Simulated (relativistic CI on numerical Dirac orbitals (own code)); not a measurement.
Method of calculation: Dirac-Coulomb-Breit CI, separate exchange-only KLI orbitals for each configuration, a model potential for QED, unscaled Slater integrals (own radial code, finite nucleus).

The strongest absorption lines from the ground level of an ion, among the configurations computed and to levels below about 2160 eV (vacuum wavelength in Å, gf): 9.9858 (0.51), 10.119 (0.88), 10.194 (1.6), 10.295 (1.5), 10.937 (0.098), 11.142 (0.36), 23.628 (0.79), 24.694 (0.21).

**Question.** Which ion is it?
A. Ac73+
B. Bi67+
C. Md85+
D. Ac75+

**Answer.** A. Ac73+ has 16 electrons and the ground level 3s²3p⁴ ³P2; the strongest line goes to 3s²3p³3d ³D°2. The pattern of lines fixes the number of electrons, and along that sequence the line energies rise steadily with the charge (about as its square where n changes within one kind of shell, about linearly where n is kept but much faster in heavy ions where fine structure, which grows about as Z⁴, sets the gap, and irregularly where shells cross), which fixes Z. Configurations outside the model, such as inner-shell arrays, can give stronger lines. At this charge energies of transitions that change n are usually good to better than 1 %, and those within a shell (Δn = 0) to a few per cent.

LS names give the leading component of a level, which can be under half, so a name can repeat, a term be missing and a line seem to break the LS rules.

Time and hardware: the calculation behind this took 2.4 s (wall time) on one thread of Intel Xeon Platinum 8375C (Ice Lake). The host was shared with other jobs, which can slow a run.
